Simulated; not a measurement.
Input (SVWN5/def2-TZVPD):

Input:
```yaml
crystal:
  periodic: [false, false, false]
  atoms:
    - {symbol: Mo, position_ang: [0.01629055, 0.03029503, -0.00753515]}
    - {symbol: H, position_ang: [0.64321242, 0.66943727, 1.48701902]}
    - {symbol: H, position_ang: [-1.17163931, -0.44224044, 1.11528431]}
    - {symbol: H, position_ang: [0.44757906, -1.38192945, 0.83792503]}
    - {symbol: H, position_ang: [0.86443269, -1.12127866, -0.94081298]}
    - {symbol: H, position_ang: [0.12187095, 0.70070351, -1.66249241]}
    - {symbol: H, position_ang: [-1.58965902, 0.30291652, -0.52044651]}
basis:
  gaussian:
    orbitals: def2-TZVPD
hamiltonian:
  xc: {name: SVWN5}
total_charge: -1
magnetization: {spin_polarized: true, initial_magnetization: 1}
output: {forces: true}
```

Output:

```
Functional definition: SVWN5
integrals: 0.02 GiB planned
614 factors; their error is unknown
mean field: 0.26 GiB planned
mean field evaluation 1: about -1944.3580 eV, gradient 2.2e1 eV
mean field evaluation 2: about -1908.4547 eV, gradient 9.5e1 eV
mean field evaluation 4: about -1946.7170 eV, gradient 6.2e0 eV
mean field evaluation 8: about -1946.9121 eV, gradient 1.2e-1 eV
mean field evaluation 16: about -1946.9043 eV, gradient 4.3e-4 eV
mean field evaluation 32: about -1945.8739 eV, gradient 3.0e-5 eV
mean field -1946.90426211 eV, -71.5474119735 hartree, gradient 2.9e-5 eV, S^2 0.754756; 4 other end points of the search recorded, 0 dependent functions left out
the calculation of the forces begins
reference -1946.90431493 eV, -71.5474139144 hartree; 11, 10 occupied and 83, 84 virtual orbitals, 614 factors
Total energy: -1946.90431493 eV, -71.5474139144 hartree
Atom 0 at     0.016291     0.030295    -0.007535 Å, force     0.213749     0.392735    -0.082717 eV/Å
Atom 1 at     0.643212     0.669437     1.487019 Å, force    -0.092198    -0.152883    -0.020281 eV/Å
Atom 2 at    -1.171639    -0.442240     1.115284 Å, force     0.043509    -0.059757    -0.042424 eV/Å
Atom 3 at     0.447579    -1.381929     0.837925 Å, force    -0.081596     0.012846    -0.020995 eV/Å
Atom 4 at     0.864433    -1.121279    -0.940813 Å, force    -0.055136     0.050960     0.053717 eV/Å
Atom 5 at     0.121871     0.700704    -1.662492 Å, force    -0.110678    -0.215074     0.082534 eV/Å
Atom 6 at    -1.589659     0.302917    -0.520447 Å, force     0.082349    -0.028827     0.030167 eV/Å
Dipole moment:     0.127478     0.208233     0.038724 e Å
```
